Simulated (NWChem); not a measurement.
Isomers of C3H4F2O, each optimised at B3LYP/6-31G* with NWChem, gas phase unless a solvent is named. Flexible species stand in one conformer each, which need not be the lowest. Pople sets run with spherical d functions. Relative energies count from the lowest isomer at each level and are electronic, without zero-point energy, on those geometries.

A: CC(=O)C(F)F
B: FC1(C[C@@H]1O)F
C: C1C(F)(F)CO1
D: C(CC(F)F)=O

### Question
Which isomer is lowest, and do the levels agree? Levels: B3LYP/6-31G*; PBE/def2-SVP; B3LYP/def2-SVP; BLYP/def2-SVP; Hartree-Fock/def2-SVP; M06-2X/def2-SVP; PBE0/def2-SVP.

### Answer
All put A lowest.
```json
[
 {"quantity": "relative energy, B3LYP/6-31G* (kcal/mol)", "A": "0.0", "B": "32.1", "C": "22.4", "D": "2.6"},
 {"quantity": "relative energy, PBE/def2-SVP (kcal/mol)", "A": "0.0", "B": "24.8", "C": "21.3", "D": "2.4"},
 {"quantity": "relative energy, B3LYP/def2-SVP (kcal/mol)", "A": "0.0", "B": "28.3", "C": "23.3", "D": "2.0"},
 {"quantity": "relative energy, BLYP/def2-SVP (kcal/mol)", "A": "0.0", "B": "30.3", "C": "25.0", "D": "2.4"},
 {"quantity": "relative energy, Hartree-Fock/def2-SVP (kcal/mol)", "A": "0.0", "B": "31.7", "C": "25.2", "D": "0.6"},
 {"quantity": "relative energy, M06-2X/def2-SVP (kcal/mol)", "A": "0.0", "B": "22.7", "C": "20.7", "D": "1.4"},
 {"quantity": "relative energy, PBE0/def2-SVP (kcal/mol)", "A": "0.0", "B": "23.3", "C": "19.8", "D": "1.8"}
]
```
